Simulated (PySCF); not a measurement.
# Working with the constants of AcCl

RHF-CCSD(T) constants of AcCl, singlet, about 0.1 electrons in the 5f shell (Mulliken) (basis Ac ANO-RCC-VDZP, Cl ANO-RCC-VDZP; spin-free X2C with a Gaussian nucleus; PySCF 2.14; masses 227.0277 and 34.9689 u):

```
ωe                      : 302.4 cm⁻¹
ωexe                    : 0.758 cm⁻¹
Be                      : 0.078699 cm⁻¹
αe                      : 0.000275 cm⁻¹
D (centrifugal)         : 2.13e-08 cm⁻¹
De to Ac (6d1 7s2) + Cl : 5.20 eV
```

Problem. Give the vibrational terms G(v) and spacings up to v = 6.

Solution. G(v) = ωe(v+½) − ωexe(v+½)².

```tsv
v	G(v) (cm⁻¹)	G(v) − G(v−1)	Bv (cm⁻¹)
0	151.0		0.07856
1	451.9	300.9	0.07829
2	751.3	299.4	0.07801
3	1049.1	297.9	0.07774
4	1345.5	296.3	0.07746
5	1640.3	294.8	0.07719
6	1933.6	293.3	0.07691
```

Problem. How well does the Morse estimate ωe²/(4ωexe) reproduce De, and what is D0?

Solution. It gives 3.74 eV, 72 % of the computed De. D0 = De − G(0) = 5.20 − 0.02 = 5.18 eV.

Correlated steps freeze 39 core orbitals. Correlated levels converge slowly with the basis: in double zeta they bind strong bonds too weakly, by up to about 1 eV, and carry superposition errors of some tenths. These are scalar-relativistic numbers at best; spin–orbit coupling would shift them, the dissociation energy most. Where the molecule has an RHF reference, its open-shell atoms are computed with UHF.
